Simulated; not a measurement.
The numbers below are computed, except where a source is named.
Exchange energies: the exact (Fock) value of the Kohn-Sham orbitals and density-functional approximations, in hartree. Species: No [Rn] 5f14 7s2; Rf2+ [Rn] 5f14 7s2; K [Ar] 4s1; Be [He] 2s2; K [Ar] 4s1. Level of theory: non-relativistic Kohn-Sham, LDA (Slater exchange, Perdew-Wang correlation), spin-polarised, spherical densities, point nucleus (a radial shooting solver on a logarithmic mesh with Libxc functionals). Every spin shell is full or empty, so the densities are truly spherical. Functionals are evaluated on that one density, not self-consistently.

| functional | No | Rf2+ | K | Be | K |
|---|---|---|---|---|---|
| exact | -511.608 | -527.341 | -32.5944 | -2.63650 | -32.5944 |
| LDA | -494.47 | -509.72 | -30.162 | -2.2903 | -30.162 |
| B88 | -512.12 | -527.77 | -32.597 | -2.6324 | -32.597 |
| PBE | -510.16 | -525.77 | -32.428 | -2.6111 | -32.428 |
| PW86 | -509.45 | -525.01 | -32.738 | -2.6566 | -32.738 |
| OPTX | -523.00 | -539.10 | -32.635 | -2.6375 | -32.635 |
| WC | -508.99 | -524.57 | -32.121 | -2.5556 | -32.121 |
| EV93 | -508.93 | -524.49 | -32.892 | -2.7650 | -32.892 |
| APBE | -512.86 | -528.52 | -32.782 | -2.6532 | -32.782 |
| MS2 | -508.35 | -523.88 | -32.601 | -2.6526 | -32.601 |
| MVS | -511.88 | -527.53 | -32.534 | -2.6277 | -32.534 |

Timing: 5 timed runs behind this needed 0.13 to 0.51 s of wall time each (median 0.22 s), on one thread (processor not recorded).
